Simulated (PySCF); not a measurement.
# Finite-field polarisability of B+ (boron, charge +1)

[He] 2s2, closed-shell 1S. All numbers are calculated (PySCF 2.14, no relativity, point nucleus, in aug-cc-pVTZ with one added diffuse shell each of s, p, d, f type (6s5p4d3f, 62 functions)). Frozen: 1s2. Energy changes in a uniform field (μhartree):

```tsv
axis	F (au)	HF	MP2	CCSD	CCSD(T)
x	0.0042	-100.093	-94.646	-85.101	-85.101
x	0.0084	-400.430	-378.648	-340.497	-340.497
```

Q: Derive α along x at CCSD(T) from the two fields.

A: With ΔE = −αF²/2 − γF⁴/24, α = −(16 ΔE(F) − ΔE(2F))/(6F²) = 9.648 bohr³.

Q: And the mean polarisability at each level?

A: HF 11.35, MP2 10.73, CCSD 9.648, CCSD(T) 9.648 bohr³.

The same two fields give the second hyperpolarisability, to two digits from the fit; its basis error is larger: HF 360, MP2 410, CCSD 590, CCSD(T) 590 au.
